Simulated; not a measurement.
The mendelevium ion Md84+, configuration [Ne] 3s2 3p5.

Calculated with a radial shooting solver on a logarithmic mesh with Libxc functionals: scalar-relativistic Kohn-Sham, r2SCAN, spin-polarised, spherical densities, finite nucleus; open shells are filled with parallel spins first (spin-orbit coupling, left out, can overturn this in heavy ions); meta-GGA in the generalised Kohn-Sham scheme; Fermi nuclear charge, rms radius 5.89 fm (estimated from 0.836 A^(1/3) + 0.57 fm).

Energy parts (hartree):
part                       energy
total                 -26106.4919
kinetic                33939.5457
electron-nucleus      -61856.2208
Hartree                 2072.8372
exchange-correlation    -262.6540

Orbitals (lengths in bohr, moments of r in powers of bohr; r(90%) holds 90 % of the orbital's charge):
orbital  occ.  eigenvalue (hartree)  <1/r>  r(90%)      <r^2>
1s up       1             -5675.060  146.8  0.0221  0.0001986
1s down     1             -5674.743  146.8  0.0221  0.0001986
2s up       1             -1332.343  34.97  0.0770   0.002882
2s down     1             -1332.229  34.96  0.0770   0.002882
2p up       3             -1123.678  27.51  0.0769   0.002707
2p down     3             -1123.453  27.50  0.0769   0.002707
3s up       1             -525.4310  13.51   0.178    0.01688
3s down     1             -524.7270  13.51   0.178    0.01689
3p up       3             -465.9130  11.45   0.186    0.01816
3p down     2             -465.2132  11.45   0.186    0.01818

The highest occupied level is 3p down at -12659.1 eV. Summed over all electrons, <r^2> = 0.1470 bohr^2, which gives a Langevin (diamagnetic) susceptibility term of -0.116 x 10^-6 cm^3/mol. For comparison, the ionisation energy in NIST's Atomic Spectra Database is 12310 eV (theoretical). In exact Kohn-Sham theory the highest level is minus the ionisation energy, but local and semilocal functionals leave it too shallow, through self-interaction and a potential that decays too fast; potentials with the right tail come closer. The density falls to 0.001 e/bohr^3 at r = 0.41 bohr. Spin moment in Bohr magnetons: 1.

The run behind this took 0.13 s of wall time on one thread (processor not recorded).
